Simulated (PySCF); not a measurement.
## No⁹⁰⁺: ionisation energy

No⁹⁰⁺ [Ne] 3s2 (1S) → No⁹¹⁺ [Ne] 3s1 (2S), as a difference of total energies. Calculation: PySCF 2.14, in an even-tempered Gaussian basis (16 s from 37 bohr⁻², ratio 2.5; 13 p from 48 bohr⁻², ratio 2.5; 4 d from 170 bohr⁻², ratio 2.7; 4 f from 260 bohr⁻², ratio 2.7); scalar relativity by spin-free X2C-1e. Correlated levels: outer shells: 1s2 frozen; virtual orbitals above 40 to 60 times the deepest correlated orbital energy dropped. The calculations carry no spin-orbit coupling.

| method | ionisation energy (eV) |
| --- | --- |
| UHF | 15654.2 |
| LDA | 15660.2 |
| PBE | 15670.3 |
| PBE0 | 15666.5 |
| r2SCAN | 15654.3 |
| r2SCANh | 15654.4 |
| BHandHLYP | 15662.5 |
| MP2 (outer shells) | 15657.1 |
| SCS-MP2 (outer shells) | 15657.3 |

**Question.** How much does correlation contribute at MP2 (outer shells)?

**Answer.** 15657.1 − (15654.2) = 2.9 eV, measured against UHF.

Breit and QED terms and the two-electron picture change are absent.

For comparison: 15600 ± 300 eV (theoretical estimate listed by NIST; NIST Atomic Spectra Database, ionization energies).
